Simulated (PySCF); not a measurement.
CH3ClFNSi2. Atoms are numbered in the order given.

```xyz
9

F      1.3287     0.4969     1.4897
Si     0.4070     0.1070     0.2155
Cl     1.6814    -0.5129    -1.2784
N     -0.6303     1.4731    -0.2973
C     -1.8093     0.9646    -0.1584
Si    -1.7005    -0.8527     0.5181
H     -2.7013     1.5683    -0.4143
H     -2.2064    -1.9256    -0.3869
H     -2.2577    -1.0563     1.8870
```

Coordinates come from a B3LYP-D3(BJ)/def2-SVP optimisation. The structure was generated by enumeration; whether it is a known compound was not checked.

The numbers are results of PySCF with HF/def2-TZVP, not measurements.

ESP charges are fitted to the potential on shells at 1.4 to 2.0 van der Waals radii. Atomic charges (e):

```json
[
 {"atom": "F1", "meta-Löwdin": "-0.55", "ESP fit": "-0.24", "IAO": "-0.58", "Mulliken": "-0.40", "Löwdin": "-0.06"},
 {"atom": "Si2", "meta-Löwdin": "1.19", "ESP fit": "0.56", "IAO": "1.31", "Mulliken": "0.91", "Löwdin": "-0.14"},
 {"atom": "Cl3", "meta-Löwdin": "-0.32", "ESP fit": "-0.15", "IAO": "-0.34", "Mulliken": "-0.28", "Löwdin": "0.22"},
 {"atom": "N4", "meta-Löwdin": "-0.52", "ESP fit": "-0.51", "IAO": "-0.59", "Mulliken": "-0.42", "Löwdin": "-0.04"},
 {"atom": "C5", "meta-Löwdin": "-0.12", "ESP fit": "0.20", "IAO": "-0.18", "Mulliken": "-0.09", "Löwdin": "-0.30"},
 {"atom": "Si6", "meta-Löwdin": "0.43", "ESP fit": "0.09", "IAO": "0.53", "Mulliken": "0.18", "Löwdin": "0.29"},
 {"atom": "H7", "meta-Löwdin": "0.11", "ESP fit": "0.08", "IAO": "0.13", "Mulliken": "0.12", "Löwdin": "0.11"},
 {"atom": "H8", "meta-Löwdin": "-0.11", "ESP fit": "-0.03", "IAO": "-0.14", "Mulliken": "-0.01", "Löwdin": "-0.04"},
 {"atom": "H9", "meta-Löwdin": "-0.11", "ESP fit": "-0.01", "IAO": "-0.14", "Mulliken": "-0.01", "Löwdin": "-0.04"}
]
```

### Question
Give the Mayer and Wiberg (Löwdin basis) orders of the bonds. (The exact figures need the calculation; the answer reports its results.)

### Answer

```csv
bond,Mayer,Wiberg
F1–Si2,0.98,1.62
Si2–Cl3,1.09,1.80
Si2–N4,1.00,1.18
N4–C5,1.82,2.29
Si2–Si6,0.96,1.00
C5–Si6,0.89,1.07
C5–H7,0.93,0.90
Si6–H8,0.96,0.95
Si6–H9,0.96,0.95
```
